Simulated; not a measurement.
Spin states of C2H6Si (C[Si]C). Each multiplicity (1, 3) was relaxed separately from this start (or a copy with other small noise):

```xyz
9

C      1.5277     0.1626     0.0756
Si     0.1481    -0.8628    -0.6665
C     -1.5504    -0.1964    -0.1307
H      2.4831    -0.2381    -0.2600
H      1.4876     0.1101     1.1594
H      1.4110     1.1765    -0.2862
H     -1.6022     0.8531    -0.4161
H     -1.5874    -0.2250     1.0352
H     -2.3175    -0.7800    -0.5107
```

Charge 0. Energies are electronic, without zero-point terms. Only these multiplicities were tried. The multiplicity alone is fixed; the spatial state is the one that the search reached.

Problem. Which multiplicity is lowest with r2SCAN/def2-TZVP (unrestricted), and by how much?

Solution. Singlet < triplet. The singlet lies lowest; the triplet follows 17.7 kcal/mol above it.

```tsv
state	ΔE (kcal/mol)	<S²>	point group	bonding	Hessian
singlet	0.0	0.10	C2	same bonds	minimum
triplet	17.7	2.00	C2v	same bonds	minimum
```

- singlet: Distances (Å): C1–Si2 1.897, C1–H4 1.091, C1–H5 1.095, C1–H6 1.101, Si2–C3 1.897, C3–H7 1.095, C3–H8 1.101, C3–H9 1.091; angles (°): Si2–C1–H4 114.0, Si2–C1–H5 113.5, Si2–C1–H6 106.0, H4–C1–H5 109.5, H4–C1–H6 107.1, H5–C1–H6 106.2, C1–Si2–C3 98.2, Si2–C3–H7 113.5 (the first ones only).
- triplet: Bond lengths (Å): C1–Si2 1.888, C1–H4 1.092, C1–H5 1.094, C1–H6 1.094, Si2–C3 1.888, C3–H7 1.094, C3–H8 1.094, C3–H9 1.092; angles (°): Si2–C1–H4 110.3, Si2–C1–H5 110.9, Si2–C1–H6 110.9, H4–C1–H5 107.9, H4–C1–H6 107.9, H5–C1–H6 108.8, C1–Si2–C3 118.2, Si2–C3–H7 110.9 (the first ones only).
